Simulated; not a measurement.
Born–Oppenheimer molecular dynamics of C$_{2}$H$_{8}$O$_{2}$Si (13 atoms, charge 0, multiplicity 1). It goes on from the last frame of an earlier run, with new velocities.

Method: UKS PBE/STO-3G.

| Property | Result |
| --- | --- |
| ensemble | NVT, Nosé–Hoover chain |
| time step | 1 fs |
| steps asked | 279 |
| set temperature | 1500 K |
| thermostat | time constant 100 fs, chain length 3 (defaults) |
| seed | 682079 |

Frames 10 fs apart, positions in Å.

Velocities at 50.0 fs (Å/ps):

```
O -8.09 -0.15 5.55
C -6.59 -7.87 -2.17
O 3.79 5.13 2.66
C 20.34 2.49 3.68
Si -7.15 0.78 -1.72
H -1.47 -1.18 -2.45
H 21.34 15.17 -23.77
H 73.22 -18.27 5.87
H -12.41 -19.20 -17.64
H -10.00 -34.38 -37.26
H -26.53 13.55 -21.56
H 52.34 35.26 -0.96
H 7.02 -27.60 -2.58
```

```xyz
13
Properties=species:S:1:pos:R:3 time_fs=50.0 energy_less_start_eV=0.874 T=990
O 0.164 0.819 1.797
C 1.065 0.189 0.757
O 0.960 -1.252 0.923
C 0.402 0.475 -0.625
Si -1.346 -0.292 -1.188
H -0.110 0.038 2.407
H 2.173 0.731 0.701
H 1.269 -1.475 1.916
H 0.316 1.567 -0.713
H 1.128 0.233 -1.464
H -1.561 0.373 -2.425
H -2.523 0.170 -0.441
H -1.280 -1.692 -1.413
13
Properties=species:S:1:pos:R:3 time_fs=60.0 energy_less_start_eV=0.907 T=1021
O 0.110 0.833 1.837
C 0.981 0.163 0.764
O 1.016 -1.258 0.971
C 0.484 0.458 -0.696
Si -1.373 -0.266 -1.211
H -0.067 -0.077 2.287
H 2.084 0.570 0.923
H 1.952 -1.325 1.513
H 0.358 1.531 -0.803
H 1.167 -0.013 -1.468
H -1.701 0.257 -2.471
H -2.267 0.352 -0.121
H -1.380 -1.665 -1.289
13
Properties=species:S:1:pos:R:3 time_fs=70.0 energy_less_start_eV=1.078 T=957
O 0.082 0.800 1.833
C 0.886 0.213 0.787
O 1.099 -1.319 1.054
C 0.397 0.394 -0.830
Si -1.327 -0.201 -1.196
H -0.271 -0.006 2.350
H 1.899 0.732 0.871
H 2.194 -1.385 0.909
H 0.592 1.435 -1.034
H 1.338 -0.014 -1.278
H -1.850 0.162 -2.528
H -2.192 0.199 -0.021
H -1.551 -1.650 -1.046
13
Properties=species:S:1:pos:R:3 time_fs=80.0 energy_less_start_eV=1.345 T=838
O 0.030 0.761 1.824
C 0.850 0.159 0.735
O 1.177 -1.279 1.133
C 0.419 0.356 -0.832
Si -1.298 -0.160 -1.159
H -0.497 -0.059 2.162
H 1.656 0.846 0.659
H 1.959 -1.473 0.362
H 0.448 1.361 -1.187
H 0.945 -0.381 -1.485
H -1.938 0.292 -2.466
H -2.155 0.510 -0.255
H -1.308 -1.687 -1.051
13
Properties=species:S:1:pos:R:3 time_fs=90.0 energy_less_start_eV=1.282 T=975
O -0.024 0.680 1.762
C 0.905 0.151 0.696
O 1.251 -1.160 1.159
C 0.428 0.277 -0.814
Si -1.343 -0.130 -1.122
H -0.743 -0.070 1.759
H 1.762 0.639 0.922
H 1.416 -1.679 0.194
H 0.838 1.235 -1.033
H 1.115 -0.332 -1.470
H -1.583 0.261 -2.535
H -2.168 0.549 -0.256
H -1.359 -1.612 -1.056
13
Properties=species:S:1:pos:R:3 time_fs=100.0 energy_less_start_eV=1.249 T=1069
O -0.082 0.591 1.656
C 0.985 0.218 0.753
O 1.336 -1.156 1.156
C 0.548 0.252 -0.763
Si -1.392 -0.103 -1.113
H -0.883 0.009 1.331
H 1.705 0.944 0.833
H 0.791 -1.850 0.496
H 0.610 1.258 -1.146
H 1.231 -0.494 -1.260
H -1.484 0.196 -2.480
H -2.355 0.490 -0.157
H -1.778 -1.445 -0.916
13
Properties=species:S:1:pos:R:3 time_fs=110.0 energy_less_start_eV=1.413 T=1019
O -0.179 0.574 1.585
C 1.010 0.246 0.784
O 1.470 -1.205 1.149
C 0.547 0.234 -0.737
Si -1.399 -0.100 -1.094
H -0.887 0.040 1.026
H 1.774 0.886 1.080
H 0.426 -1.481 1.013
H 0.736 1.146 -1.277
H 1.105 -0.483 -1.402
H -1.733 0.293 -2.414
H -2.336 0.969 -0.390
H -1.919 -1.409 -0.914
13
Properties=species:S:1:pos:R:3 time_fs=120.0 energy_less_start_eV=1.241 T=1196
O -0.252 0.583 1.557
C 0.981 0.156 0.816
O 1.532 -1.178 1.112
C 0.477 0.220 -0.812
Si -1.385 -0.060 -1.081
H -1.026 0.106 1.026
H 1.818 0.804 1.064
H 0.901 -1.746 1.753
H 0.865 1.166 -1.060
H 1.082 -0.627 -1.222
H -1.643 0.148 -2.551
H -2.034 1.100 -0.378
H -1.832 -1.444 -0.721
13
Properties=species:S:1:pos:R:3 time_fs=130.0 energy_less_start_eV=1.374 T=1174
O -0.253 0.589 1.598
C 0.787 0.049 0.763
O 1.599 -1.183 1.091
C 0.501 0.159 -0.772
Si -1.349 0.005 -1.094
H -1.079 0.007 1.238
H 1.465 0.946 0.809
H 1.347 -1.256 2.110
H 0.721 1.062 -1.265
H 1.070 -0.554 -1.429
H -1.542 -0.187 -2.587
H -2.107 0.920 -0.423
H -1.760 -1.244 -0.337
13
Properties=species:S:1:pos:R:3 time_fs=140.0 energy_less_start_eV=1.293 T=1282
O -0.291 0.530 1.667
C 0.778 0.103 0.680
O 1.588 -1.177 1.105
C 0.474 0.090 -0.829
Si -1.325 0.029 -1.106
H -1.119 -0.128 1.812
H 1.560 0.885 1.019
H 1.951 -0.748 1.970
H 0.913 1.030 -0.999
H 1.010 -0.765 -1.338
H -1.704 -0.304 -2.470
H -2.167 1.133 -0.852
H -1.803 -1.083 -0.310
13
Properties=species:S:1:pos:R:3 time_fs=150.0 energy_less_start_eV=1.351 T=1309
O -0.310 0.461 1.727
C 0.868 0.108 0.808
O 1.509 -1.096 1.131
C 0.508 0.087 -0.876
Si -1.369 0.030 -1.139
H -0.553 -0.579 1.714
H 1.477 1.122 0.766
H 2.417 -0.852 1.440
H 1.009 0.792 -1.511
H 0.981 -0.894 -1.198
H -1.614 -0.456 -2.436
H -1.818 1.529 -1.132
H -1.973 -0.889 -0.248
13
Properties=species:S:1:pos:R:3 time_fs=160.0 energy_less_start_eV=1.714 T=1110
O -0.259 0.302 1.705
C 0.907 0.321 0.788
O 1.470 -1.058 1.195
C 0.528 0.005 -0.817
Si -1.401 0.045 -1.190
H -0.398 -0.688 2.037
H 1.754 1.210 1.090
H 2.388 -0.975 0.864
H 0.915 0.708 -1.513
H 0.828 -1.059 -1.059
H -1.575 -0.609 -2.458
H -1.714 1.596 -1.138
H -2.248 -0.446 -0.123
```

Of the whole run (279 fs, mean temperature of the second half 1336 K): The conserved energy wandered by up to 5.0 meV per atom (net 3.8 meV per atom), which is poor conservation. The mean temperature of the second half is 11 % below the set value. A run of 0.28 ps of so small a system gives no equilibrium averages. Limits of this set-up: minimal basis.

The run took 14 min on 1 thread of Intel(R) Xeon(R) Platinum 8375C CPU @ 2.90GHz (Ice Lake) (shared host), peak memory 0.21 GiB.
